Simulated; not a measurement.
Gas-phase electronic energies from the program, PBE0-D4/def2-TZVP geometries. CCSD(T)/CBS is the MP2 limit (def2-TZVPP, def2-QZVPP) plus CCSD(T) − MP2 in def2-TZVPP, frozen cores. Functionals use def2-TZVPP. B3LYP here is the variant with VWN-RPA as its local correlation; programs differ in this. No spin–orbit coupling; open shells (•) take unrestricted orbitals. def2 core potentials past Kr. For Te outer-core shells are correlated without core-valence functions, which leaves a few kJ/mol of doubt a bond. Each species was taken in one conformer, which may not be the lowest.

`CC(=O)[Te][SiH3]` → `C[C]=O`• + `[SiH3][Te]`•  (homolysis of the C–Te bond)

CCSD(T)/CBS gives +237.7 kJ/mol.

Task: Another level gave +196.1 kJ/mol. Which?
A. B3LYP/def2-TZVPP
B. PBE/def2-TZVPP
C. B2PLYP/def2-TZVPP
D. MP2/def2-TZVPP

Result: A. B3LYP 196.1, MP2/def2-TZVPP 241.3, B2PLYP 209.9, PBE 228.1 kJ/mol.

Largest T1 diagnostic among the species: 0.019.

From PBE to PBE0 (25 % exact exchange), in def2-TZVPP and without D4, ΔE moves by −13.3 kJ/mol: exact exchange takes away binding that semilocal exchange gives to molecules. In def2-TZVPP, CCSD(T) changes the Hartree–Fock value by +128.3 kJ/mol (the triples alone add +17.1 kJ/mol) and MP2 changes it by +149.1 kJ/mol; breaking electron pairs costs correlation energy, which Hartree–Fock lacks.

CCSD(T)/CBS has its own doubt, a few kJ/mol and more with outer-core shells, so smaller differences from it don't rank the levels.

Wall-clock times of runs on species here (5 to 11 atoms): PBE0-D4/def2-TZVPP single point (3 runs), 1.7 to 11 s each on 2 to 4 threads; PBE0-D4/def2-TZVP vibrational analysis (2 runs), 39 to 80 s each on 2 threads. They ran on AMD EPYC 7R13 or Arm Neoverse V2 (where recorded). Some hosts were shared with other jobs. The program was a development build.
